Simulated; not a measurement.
Reactions of `C=C=C(F)CC`.

Isolated molecules relaxed with PBE0-D4/def2-TZVP; ΔE leaves out vibrations. CCSD(T)/CBS is the MP2 limit (def2-TZVPP, def2-QZVPP) plus CCSD(T) − MP2 in def2-TZVPP, frozen cores. This one scheme is used for every species, atoms too. Functionals use def2-TZVPP. Open shells (•) are unrestricted, without spin–orbit coupling. Spin–orbit coupling would lower the free atoms: a little for C, F. Bonds to Ge are less sure, by a few kJ/mol each and by 10 to 20 or more in all where they break to atoms, as the def2 sets lack core-valence functions. Scalar relativity is left out up to krypton. Each species was taken in one conformer, which may not be the lowest.

```json
{"reaction": "`C=C=C(F)CC` → 5 C• + F• + 7 H•", "r2SCAN-D4 (kJ/mol)": "5475", "PBE-D4 (kJ/mol)": "5621", "CCSD/CBS(def2) (kJ/mol)": "5347"}
{"reaction": "`C=C=C(F)CC` → `C#CC(C)(C)F`", "r2SCAN-D4 (kJ/mol)": "3", "PBE-D4 (kJ/mol)": "13", "CCSD/CBS(def2) (kJ/mol)": "-19"}
{"reaction": "`C=C=C(F)CC` + `[F][Ge][SH]` → `C[S][Ge][F]` + `C=C=C(C)F`", "r2SCAN-D4 (kJ/mol)": "7", "PBE-D4 (kJ/mol)": "4", "CCSD/CBS(def2) (kJ/mol)": "14"}
{"reaction": "`C=C=C(F)CC` + NH₃ → `C=C=C(F)CN` + CH₄", "r2SCAN-D4 (kJ/mol)": "33", "PBE-D4 (kJ/mol)": "32", "CCSD/CBS(def2) (kJ/mol)": "37"}
{"reaction": "`C=C=C(F)CC` + H₂ → `C=C=C(C)F` + CH₄", "r2SCAN-D4 (kJ/mol)": "-70", "PBE-D4 (kJ/mol)": "-68", "CCSD/CBS(def2) (kJ/mol)": "-71"}
{"reaction": "`C=C=C(F)CC` → `C=C=C(C)F` + `[CH2]` (triplet)", "r2SCAN-D4 (kJ/mol)": "411", "PBE-D4 (kJ/mol)": "439", "CCSD/CBS(def2) (kJ/mol)": "424"}
{"reaction": "`C=C=C(F)CC` + `BN[SiH2]Cl` → `BN(CC)[SiH2]Cl` + `C=C=CF`", "r2SCAN-D4 (kJ/mol)": "51", "PBE-D4 (kJ/mol)": "47", "CCSD/CBS(def2) (kJ/mol)": "50"}
```

Task: Give the CCSD(T)/CBS values in the same order. (Estimate.)

Result: The calculation gave: 5434, -18, 11, 37, -68, 436, 48 kJ/mol.

Largest T1 diagnostic: 0.015, for `[F][Ge][SH]`.

Wall-clock times of runs on species here (2 to 15 atoms): PBE-D4/def2-TZVPP single point (13 runs), 0.1 to 3.2 s each on 2 to 4 threads, plus one NVIDIA H100 GPU for one of the runs; PBE0-D4/def2-TZVP vibrational analysis (10 runs), 0.15 s to 2.9 min each on 2 to 4 threads. They ran on various AMD EPYC, Arm Neoverse and Intel Xeon processors (where recorded). Some hosts and some GPUs were shared, so the times are rough. The program was a development build.
